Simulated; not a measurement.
Reactions of C$_{2}$H$_{10}$AlBSi (`B[CH2][Al]([CH3])[SiH3]`).

Program: an electronic-structure code. Geometries: PBE0-D4/def2-TZVP. ΔE: electronic, gas phase. CCSD(T)/CBS is the MP2 limit (def2-TZVPP, def2-QZVPP) plus CCSD(T) − MP2 in def2-TZVPP, frozen cores. This one scheme is used for every species. DFT in def2-TZVPP. Each species was taken in one conformer, which may not be the lowest.

```
                                                                                    reaction  CCSD(T)/CBS(def2) (kJ/mol)
`B[CH2][Al]([CH3])[SiH3]` + `N[SiH2][SiH2]Cl` → `[SiH3]N[SiH2][SiH2]Cl` + `B[CH2][AlH][CH3]`                         -46
                                             `B[CH2][Al]([CH3])[SiH3]` → `C[BH][AlH][SiH2]C`                          81
                                   `B[CH2][Al]([CH3])[SiH3]` → `B[CH2][AlH][CH3]` + `[SiH2]`                         244
                   `B[CH2][Al]([CH3])[SiH3]` + silanol → `[CH3][Al]([SiH3])[O][SiH3]` + `BC`                           ?
```

Q: Fill in the missing values. (Estimate.)

A: the program gave: `B[CH2][Al]([CH3])[SiH3]` + silanol → `[CH3][Al]([SiH3])[O][SiH3]` + `BC`: -128.5 kJ/mol.

Largest T1 diagnostic: 0.014, for `[SiH2]`.

Wall times of runs on species here (3 to 15 atoms): PBE0-D4/def2-TZVPP single point (9 runs), 0.25 to 10 s each; CCSD(T)/def2-TZVPP single point (9 runs), 0.35 s to 22 min each. They ran on 2 to 4 threads of various AMD EPYC, Arm Neoverse and Intel Xeon processors (where recorded). Some hosts were shared, and the program was a development build.
